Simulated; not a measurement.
Results of a calculation; reference values are marked as such.
All-electron atom: Db3+ in [Hg] 5f14 6p5 6d2 7s1 (not the ground configuration). Code: a radial shooting solver on a logarithmic mesh with Libxc functionals. Model: scalar-relativistic Kohn-Sham, SCAN, spin-unpolarised, spherical densities, finite nucleus; meta-GGA in the generalised Kohn-Sham scheme; Fermi nuclear charge, rms radius 5.96 fm (estimated from 0.836 A^(1/3) + 0.57 fm).

Local quantities along the radius. ELF = 1/(1 + alpha^2) is the electron localisation function; alpha = (tau - tau_W)/tau_unif compares the Pauli kinetic energy density with that of the uniform gas; -r V(r) is the screened charge that the Kohn-Sham potential presents (atomic units); r v_xc is r times the local exchange-correlation potential (hartree bohr, multiplicative part alone); s = |grad rho|/(2 (3 pi^2)^(1/3) rho^(4/3)) is the reduced gradient. tau is taken from the large components.

r (bohr)     ELF    alpha  -r V(r)   r v_xc       s
0.0007684  1.000  0.01595    104.4  -0.1881   1.077
0.001058   1.000  0.01970    104.2  -0.2228  0.9327
0.001457   0.999  0.02544    103.9  -0.2660  0.8270
0.001991   0.999  0.03456    103.4  -0.3165  0.7573
0.002742   0.997  0.05101    102.8  -0.3765  0.7170
0.003745   0.993  0.08196    102.1  -0.4421  0.7069
0.005158   0.978   0.1503    101.0  -0.5177  0.7249
0.007047   0.913   0.3083    99.70  -0.6192  0.7610
0.009704   0.675   0.6934    97.83  -0.6020  0.7710
0.01336    0.375    1.292    95.57  -0.7294  0.6339
0.01826    0.380    1.277    92.47  -0.6078  0.3738
0.02514    0.640   0.7496    89.03   -1.019  0.2861
0.03435    0.750   0.5771    84.52   -1.107  0.3819
0.0473     0.541   0.9218    78.49  -0.6971  0.4786
0.06514    0.356    1.344    72.24   -1.090  0.2897
0.08899    0.633   0.7622    65.15   -1.544  0.2162
0.1226     0.621   0.7816    56.42   -1.292  0.4028
0.1674     0.329    1.427    47.83   -1.406  0.2836
0.2306     0.659   0.7189    39.04   -1.916  0.2056
0.3175     0.584   0.8444    29.50  -0.9037  0.4916
0.4338     0.306    1.504    22.81   -1.489  0.3269
0.5974     0.647   0.7384    16.35   -1.853  0.2810
0.8161     0.519   0.9626    10.80   -1.423  0.4687
1.124      0.455    1.093    7.304   -1.285  0.5564
1.535      0.423    1.167    5.593   -1.380  0.7764
2.114      0.240    1.778    4.259  -0.8833   1.127
2.912      0.180    2.134    3.794  -0.7178   1.754
3.978      0.088    3.211    3.322  -0.3149   4.168
5.478      0.005    13.88    3.125  -0.1247   15.66

On this mesh the ELF has minima near r = 0.016, 0.065, 0.17, 0.43 bohr, which separate the shells, and maxima near 0.034 (0.75), 0.10 (0.70), 0.27 (0.71), 0.60 (0.65), 1.3 (0.46).

Cost: the calculation behind this took 0.24 s of wall time on one thread (processor not recorded).
